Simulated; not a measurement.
Reaction (substitution at a C–C bond): `C=C(C)C(N)=O` + `[SiH3]S` → `C=C(C)S[SiH3]` + `NC=O`

Calculated with an electronic-structure code (gas phase, PBE0-D4/def2-TZVP geometries, no zero-point term in ΔE). CBS: MP2 limit from def2 TZ/QZ plus the TZ coupled-cluster correction, frozen cores. This one scheme is used for every species. Functionals use def2-TZVPP. One conformer a species, not always the lowest.

```csv
level,ΔE (kJ/mol)
ωB97X-V,33.6
ωB97M-V,33.0
```

(1) What does CCSD(T)/CBS give? (Estimate.)

Largest T1 diagnostic among the species: 0.016.

Answers

(1) The program gave: +31.3 kJ/mol. The listed levels differ from it by 2.3, 1.7 kJ/mol.

The D4 term adds −5.3 kJ/mol with B3LYP and −2.9 kJ/mol with PBE0; it sums over pairs of atoms, weighted by their polarisabilities, and B3LYP, whose exchange is more repulsive, gets the larger term. In def2-TZVPP, CCSD(T) changes the Hartree–Fock value by −6.8 kJ/mol (the triples alone add −2.1 kJ/mol) and MP2 changes it by −12.9 kJ/mol.

B3LYP here is the variant with VWN-RPA as its local correlation; programs differ in this.

CCSD(T)/CBS has its own doubt, a few kJ/mol and more with outer-core shells, so smaller differences from it don't rank the levels.

Wall times of runs on species here (6 to 13 atoms): PBE0-D4/def2-TZVPP single point (4 runs), 0.3 to 4.5 s each; CCSD(T)/def2-TZVPP single point (4 runs), 1.8 s to 5.8 min each. They ran on 2 to 4 threads of AMD EPYC 9R45 or Arm Neoverse V1 (where recorded). Some hosts were shared, and the program was a development build.
